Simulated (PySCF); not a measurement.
Choosing a molecule for a target property.

All species are isolated and taken at one optimised geometry (atoms past krypton carry core potentials, spin–orbit coupling is left out). Electronic properties by PySCF.

The conformers computed, where there is a choice (atom-mapped SMILES and torsion angles):
- `[CH3:1][S:2][GeH2:3][NH2:4]`: C1–S2–Ge3–N4 -55°, H–N4–Ge3–S2 162°, H–N4–Ge3–S2 -68°
- `[N:1]#[C:2][B:3]([PH2:4])[Cl:5]`: H–P4–B3–C2 144°, H–P4–B3–C2 43°
- `[CH3:1][CH2:2][CH2:3][GeH3:4]`: C1–C2–C3–Ge4 63°

(1) Wanted: lowest singlet excitation above 6 eV (TDDFT B3LYP/def2-SVPD) and lowest triplet excitation (Tamm–Dancoff) above 4.7 eV (TDA B3LYP/def2-SVPD), at PBE0-D3(BJ)/def2-SVP geometries. Which candidate meets both?
A. `[NH2][W]([NH2])(=[S])=[S]`
B. `CC#[N]->[Cu][SiH3]`
C. `[GaH2][CH]1CC1`
D. `N#CB(P)Cl`
E. `CC[CH2][GeH3]`
F. `C[S][GeH2][NH2]`

(2) Wanted: electronic spatial extent ⟨r²⟩ about the centre of nuclear charge above 700 bohr² (B3LYP/def2-SVPD) and static isotropic polarisability below 90 au (B3LYP/def2-SVPD), at PBE0-D3(BJ)/def2-SVP geometries. Which candidate meets both?
A. `CC#[N]->[Cu][SiH3]`
B. `[GaH2][CH]1CC1`
C. `N#CB(P)Cl`
D. `[GeH2]([NH2])[S]C`

(3) Wanted: HOMO–LUMO gap between 5 eV and 6 eV (B3LYP/def2-SVPD) and smallest rotational constant above 1 GHz (PBE0-D3(BJ)/def2-SVP), at PBE0-D3(BJ)/def2-SVP geometries. Which candidate meets both?
A. `[GaH2][CH]1CC1`
B. `[GeH2]([NH2])[S]C`
C. `N#CB(P)Cl`
D. `CC#[N]->[Cu][SiH3]`

## Answers

(1) E. Computed values:
```csv
species,lowest singlet excitation,lowest triplet excitation (Tamm–Dancoff)
[NH2][W]([NH2])(=[S])=[S],2.90 eV,2.64 eV
CC#[N]->[Cu][SiH3],3.67 eV,3.41 eV
N#CB(P)Cl,4.15 eV,3.21 eV
[GaH2][CH]1CC1,4.70 eV,4.42 eV
C[S][GeH2][NH2],5.37 eV,5.02 eV
CC[CH2][GeH3],7.29 eV,7.07 eV
```

(2) C. Computed values:
```
           species  electronic spatial extent ⟨r²⟩ about the centre of nuclear charge  static isotropic polarisability
    [GaH2][CH]1CC1                                                          550 bohr²                          65.6 au
 [GeH2]([NH2])[S]C                                                          676 bohr²                          75.9 au
         N#CB(P)Cl                                                          757 bohr²                          72.9 au
CC#[N]->[Cu][SiH3]                                                         1409 bohr²                          97.8 au
```

(3) A. Computed values:
```csv
species,HOMO–LUMO gap,smallest rotational constant
CC#[N]->[Cu][SiH3],4.42 eV,0.803 GHz
N#CB(P)Cl,4.80 eV,1.409 GHz
[GaH2][CH]1CC1,5.79 eV,2.399 GHz
[GeH2]([NH2])[S]C,6.41 eV,1.901 GHz
```

Wall-clock times: PBE0-D3(BJ)/def2-SVP geometry optimisation (4 runs, 7 to 11 atoms), 17 to 45 s each; TDDFT B3LYP/def2-SVPD (6 runs, 7 to 14 atoms), 29 s to 1.9 min each. They ran on one thread of Arm Neoverse V1 or Arm Neoverse V2 (where recorded). Each time covers all that its run computed. Some hosts were shared with other jobs, which can slow a run.
